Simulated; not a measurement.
The numbers below are computed, except where a source is named.
Cn, configuration [Hg] 5f14 6p4 6d10 7s2 7p2 (a chosen configuration; the ground configuration is not known).

Level of theory: scalar-relativistic Kohn-Sham, exchange-only PBE, spin-unpolarised, spherical densities, point nucleus (a radial shooting solver on a logarithmic mesh with Libxc functionals).

Energy parts (hartree):
total: -47058.0756
kinetic: 63568.9924
electron-nucleus: -126618.9025
Hartree: 16668.6340
exchange: -676.7996

Orbitals (lengths in bohr, moments of r in powers of bohr; r(max) is where P^2 peaks):
| orbital | occ. | eigenvalue (hartree) | r(max) | <r> |
|---|---|---|---|---|
| 1s | 2 | -7122.594 | 0.005187 | 0.009712 |
| 2s | 2 | -1450.923 | 0.03401 | 0.04088 |
| 2p | 6 | -1080.191 | 0.03185 | 0.04156 |
| 3s | 2 | -388.6604 | 0.09875 | 0.1070 |
| 3p | 6 | -290.0150 | 0.1080 | 0.1173 |
| 3d | 10 | -232.1041 | 0.08952 | 0.1083 |
| 4s | 2 | -111.1169 | 0.2192 | 0.2284 |
| 4p | 6 | -79.30762 | 0.2468 | 0.2578 |
| 4d | 10 | -57.27799 | 0.2496 | 0.2663 |
| 4f | 14 | -36.82121 | 0.2103 | 0.2528 |
| 5s | 2 | -29.02247 | 0.4371 | 0.4510 |
| 5p | 6 | -18.47446 | 0.5034 | 0.5246 |
| 5d | 10 | -10.46144 | 0.5537 | 0.5918 |
| 5f | 14 | -3.12834 | 0.6122 | 0.7058 |
| 6s | 2 | -5.49327 | 0.8652 | 0.9171 |
| 6p | 4 | -2.63118 | 1.054 | 1.148 |
| 6d | 10 | -0.57429 | 1.347 | 1.604 |
| 7s | 2 | -0.51778 | 1.951 | 2.241 |
| 7p | 2 | -0.09785 | 2.948 | 3.823 |

The highest occupied level is 7p at -2.663 eV. Summed over all electrons, <r^2> = 100.1 bohr^2, which gives a Langevin (diamagnetic) susceptibility term of -79.3 x 10^-6 cm^3/mol.

The calculation behind this took 0.27 s of wall time on one thread (processor not recorded).
